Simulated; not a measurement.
`C#CN[AsH][SiH3]` + CH₄ → `C[AsH][SiH3]` + `C#CN`  (formal exchange of groups at the As–N bond)

Computed with an electronic-structure code on PBE0-D4/def2-TZVP structures; ΔE is electronic, products minus reactants. CCSD(T)/CBS is the MP2 limit (def2-TZVPP, def2-QZVPP) plus CCSD(T) − MP2 in def2-TZVPP, frozen cores. This one scheme is used for every species. Functionals use def2-TZVPP. B3LYP here is the variant with VWN-RPA as its local correlation; programs differ in this. For As outer-core shells are correlated without core-valence functions, which leaves a few kJ/mol of doubt a bond. Scalar relativity is left out up to krypton. One conformer a species, not always the lowest.

`C#CN[AsH][SiH3]`:

```xyz
11

C    -0.598   -1.953   -2.253
C    -0.762   -0.969   -1.579
N    -0.922    0.149   -0.867
As    0.594    1.214   -0.532
Si    0.942    0.565    1.733
H    -0.472   -2.818   -2.857
H    -1.623    0.096   -0.142
H    -0.213    2.439   -0.112
H    -0.361    0.465    2.446
H     1.612   -0.760    1.754
H     1.803    1.572    2.409
```

CH₄:

Z-matrix (Å, degrees):
```
C
H 1 1.090
H 1 1.090 2 109.5
H 1 1.090 2 109.5 3 -120.0
H 1 1.090 2 109.5 3 120.0
```

`C[AsH][SiH3]`:

Cartesian coordinates in Å:
```
C -0.164 -1.263 1.017
As -1.319 0.101 0.163
Si 0.354 1.005 -1.236
H -0.694 -1.671 1.878
H 0.794 -0.858 1.338
H 0.002 -2.066 0.299
H -1.099 1.184 1.214
H 0.634 0.028 -2.323
H 1.623 1.267 -0.504
H -0.130 2.272 -1.845
```

`C#CN`:

Cartesian coordinates in Å:
```
C 0.717 -0.740 1.014
C 0.147 -0.067 0.197
N -0.464 0.740 -0.687
H 1.220 -1.339 1.733
H -0.151 0.640 -1.641
H -1.470 0.766 -0.616
```

CCSD(T)/CBS gives -2.9 kJ/mol.

Q: Another level gave -1.2 kJ/mol. Which?
A. LC-ωPBE/def2-TZVPP
B. B3LYP-D4/def2-TZVPP
C. BLYP-D4/def2-TZVPP
D. ωB97M-V/def2-TZVPP

A: D. ωB97M-V -1.2, B3LYP-D4 6.6, BLYP-D4 11.1, LC-ωPBE -5.7 kJ/mol.

Q: What do rigid-rotor, harmonic-oscillator terms from PBE0-D4/def2-TZVP frequencies (298.15 K, 1 bar) make of the CCSD(T)/CBS value? (Best estimate.)

A: The calculation gave: ΔZPE = +4.8 kJ/mol, ΔH = -0.2 kJ/mol, ΔS = 17 J/(mol·K), ΔG = -5.3 kJ/mol. Modes under 50 cm⁻¹ make the entropy rough.

Largest T1 diagnostic among the species: 0.013.

From PBE to PBE0 (25 % exact exchange), in def2-TZVPP and without D4, ΔE moves by −4.2 kJ/mol. The D4 term adds +4.2 kJ/mol with B3LYP and +2.6 kJ/mol with PBE0; it sums over pairs of atoms, weighted by their polarisabilities, and B3LYP, whose exchange is more repulsive, gets the larger term.

CCSD(T)/CBS has its own doubt, a few kJ/mol and more with outer-core shells, so smaller differences from it don't rank the levels.

Wall-clock times of runs on species here (5 to 11 atoms): BLYP-D4/def2-TZVPP single point (4 runs), 0.25 to 3.1 s each on 2 to 4 threads; B3LYP-D4/def2-TZVPP single point (4 runs), 0.4 to 7 s each on 2 to 4 threads; B97M-V/def2-TZVPP single point (4 runs), 1 to 11 s each on 2 to 4 threads; PBE0-D4/def2-TZVP relaxation (4 runs), 0.85 to 49 s each on 2 to 4 threads; MP2/def2-QZVPP single point (2 runs), 12 to 48 s each on 4 threads; CCSD(T)/def2-QZVPP single point (2 runs), 4.8 s to 2.9 min each on 2 threads. They ran on AMD EPYC 7R43 or Arm Neoverse V2 (where recorded). Some hosts were shared, and the program was a development build.
